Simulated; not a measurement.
Results of a calculation; reference values are marked as such.
Species: the niobium ion Nb4+. Configuration: [Kr] 5d1 (not the ground configuration). Level of theory: non-relativistic Kohn-Sham, PBEsol, spin-unpolarised, spherical densities, point nucleus; relativity is left out, which matters for an element this heavy (a radial shooting solver on a logarithmic mesh with Libxc functionals).

Unscreened Slater integrals over Kohn-Sham orbitals (eV).

integral,value
"F0(5d,5d)",6.6734
"F2(5d,5d)",3.6049
"F4(5d,5d)",2.4941
"F0(5d,4p)",8.6420
"F2(5d,4p)",2.0280
"G1(5d,4p)",1.0310
"G3(5d,4p)",0.76928
"F0(5d,4s)",8.7260
"G2(5d,4s)",0.97206
"F0(5d,3d)",9.4075
"F2(5d,3d)",0.87293
"F4(5d,3d)",0.37403
"G0(5d,3d)",0.27836
"G2(5d,3d)",0.32532
"G4(5d,3d)",0.24803
"F0(4p,4p)",19.742
"F2(4p,4p)",10.477
"F0(4p,4s)",20.460
"G1(4p,4s)",14.022
"F0(4p,3d)",25.465
"F2(4p,3d)",5.9478
"G1(4p,3d)",1.9313
"G3(4p,3d)",1.8619
"F0(4s,4s)",21.278
"F0(4s,3d)",27.093
"G2(4s,3d)",2.1955
"F0(3d,3d)",57.480
"F2(3d,3d)",28.272
"F4(3d,3d)",17.952

Derived for the open shells (J is the average intra-shell exchange parameter used in DFT+U). 5d: Racah B = F2/49 - 5 F4/441 = 0.04529 eV, C = 35 F4/441 = 0.1979 eV, C/B = 4.37, F4/F2 = 0.692, J = (F2 + F4)/14 = 0.4356 eV.

Run time: the calculation behind this took 0.07 s of wall time on one thread (processor not recorded).
